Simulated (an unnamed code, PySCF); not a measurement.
Reaction R1 → P1, each structure at its B3LYP-D3(BJ)/def2-TZVP stationary point, reached from a drawn start; harmonic modes at that level show minima.
R1, H8O2Si2 (SMILES O.[SiH3]O[SiH3]) (charge 0, multiplicity 1):
```xyz
12

Si     1.25083     1.00228     0.25808
O     -0.18106     0.19174     0.09025
Si    -1.78413     0.48805    -0.16693
H      1.92731     1.09929    -1.05129
H      0.97642     2.36225     0.77894
H      2.08842     0.25536     1.21700
H     -2.51941    -0.75394     0.14522
H     -2.00960     0.87090    -1.57817
H     -2.23456     1.58605     0.71851
O      0.95215    -2.47314    -0.49163
H      1.12036    -2.92471     0.34125
H      0.41327    -1.70420    -0.26144
```
P1, H8O2Si2 (SMILES O[SiH3].O[SiH3]) (charge 0, multiplicity 1, Z-matrix in Å and degrees):
```
O
H 1 0.9603
Si 1 1.6578 2 118.55
H 3 1.4743 1 105.72 2 177.42
H 3 1.4825 4 110.20 1 -120.56
H 3 1.4834 4 110.28 5 -119.52
Si 1 2.9888 2 103.63 3 -126.33
O 7 1.6587 2 163.72 1 172.77
H 8 0.9597 7 118.33 2 79.34
H 7 1.4714 8 104.97 9 -178.75
H 7 1.4831 10 111.44 8 -119.31
H 7 1.4840 10 111.34 11 -121.43
```

P less R. No zero-point or thermal terms. One arrangement of each flexible species, with no search for the lowest. No counterpoise correction.

Cores are frozen in the correlated methods.

Run with the unnamed code; PySCF for M06-2X and the D3/D4 terms. All values are computed, each at the level named.

```
level                      reaction energy (kcal/mol)
-------------------------  --------------------------
HF/aug-cc-pV(D+d)Z                               4.81
PBE/def2-TZVPPD                                  4.66
revPBE-D3(BJ)/def2-TZVPPD                        5.10
PBE0/def2-TZVPPD                                 4.99
M06-2X/def2-TZVPPD                               4.79
CAM-B3LYP/def2-TZVPPD                            5.45
B2PLYP/def2-TZVPPD                         (withheld)
MP2/aug-cc-pV(Q+d)Z                        (withheld)
CCSD(T)/aug-cc-pV(T+d)Z                    (withheld)
```

Q: Some entries are withheld; supply them.

A: 
- B2PLYP/def2-TZVPPD, reaction energy (kcal/mol): 5.65
- MP2/aug-cc-pV(Q+d)Z, reaction energy (kcal/mol): 5.98
- CCSD(T)/aug-cc-pV(T+d)Z, reaction energy (kcal/mol): 5.88
